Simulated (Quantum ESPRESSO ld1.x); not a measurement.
Values are calculated unless marked as measured or tabulated.
Rn, configuration [Rn]. Code: ld1.x of Quantum ESPRESSO 7.5. Model: scalar-relativistic Kohn-Sham, LDA (Slater exchange, VWN5 correlation), spin-unpolarised, spherical densities, point nucleus.

Normalised radial functions P(r) = r R(r), r in bohr:

| r | 6s |
|---|---|
| 0.0006903 | 0.0355 |
| 0.001134 | 0.0499 |
| 0.001876 | 0.0682 |
| 0.003106 | 0.0879 |
| 0.005101 | 0.1015 |
| 0.008444 | 0.0936 |
| 0.01387 | 0.0414 |
| 0.02295 | -0.0651 |
| 0.03769 | -0.1540 |
| 0.06239 | -0.0584 |
| 0.1033 | 0.1951 |
| 0.1696 | 0.0580 |
| 0.2807 | -0.3102 |
| 0.461 | 0.2064 |
| 0.7631 | 0.3107 |
| 1.253 | -0.6626 |
| 2.074 | -0.7456 |
| 3.434 | -0.2104 |
| 5.639 | -0.0156 |
| 9.334 | -0.0002 |
| 15.33 | 0.0000 |

6s: eigenvalue -22.175 eV, 5 radial nodes at r = 0.0173, 0.0702, 0.181, 0.402, 0.904 bohr, <r> = 1.86 bohr, 90 % of the charge inside 2.69 bohr.

Timing: the run behind this needed 1.1 s (wall time) on one thread (processor not recorded).
